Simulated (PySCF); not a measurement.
disilicic acid (H6O7Si2), singlet, at a GFN2-xTB geometry; PBE/STO-3G run with PySCF.

Starting point, a job that works:

The PySCF input:
```python
from pyscf import gto, scf, dft

mol = gto.Mole()
mol.atom = '''
    O     2.79480622    0.38354433    0.45298601
    Si    1.39657057   -0.42578146    0.36005253
    O     1.40826964   -1.47604778   -0.86558218
    O     1.17840500   -1.21446863    1.75406439
    O     0.20610636    0.67775399    0.12016386
    Si   -1.33571732    0.52713486   -0.32668733
    O    -1.77408327    1.90023071   -1.07930675
    O    -1.43148514   -0.79897765   -1.27015769
    O    -2.37053550    0.29451132    0.89627042
    H     3.12550669    0.82125491   -0.32565780
    H     0.54854301   -1.73427827   -1.19805730
    H     1.34739105   -0.75841879    2.57348028
    H    -1.17309060    2.29927317   -1.70145853
    H    -2.29689945   -1.17392058   -1.41271921
    H    -2.49526227    0.99477171    1.52979510
'''
mol.basis = 'sto-3g'
mol.verbose = 5
mol.build()

mf = dft.RKS(mol)
mf.xc = 'pbe'
mf.kernel()
mf.analyze()
```

It converges to -1094.29439 Eh.

Edit:
```diff
 mol.basis = 'sto-3g'
+mol.charge = 1
 mol.build()
```

What happens when this is run?

The charge was typed as 1. The program stops before any SCF cycle: `RuntimeError: Electron number 89 and spin 0 are not consistent`.

Edit:
```diff
 mf.xc = 'pbe'
-mf.kernel()
-mf.analyze()
+mf.kernel
+print('E =', mf.e_tot)
```

What does the program do after this edit?

mf.kernel was named but not called. No SCF is run; the script ends without an error and prints an energy of 0.

Edit:
```diff
 mol.basis = 'sto-3g'
+mol.max_memory = 4
 mol.build()
```

Predict the outcome of the edited job.

max_memory was typed in GB, but PySCF reads MB. The program accepts it and gives the same energy as the correct input, -1094.29439 Eh, so here the slip does no harm.

Edit:
```diff
 '''
-mol.basis = 'sto-3g'
+mol.basis = 'sto-33g'
 mol.build()
```

What does the program do after this edit?

The basis name is misspelt as sto-33g. The program stops before any SCF cycle: `pyscf.lib.exceptions.BasisNotFoundError: sto-33g`.
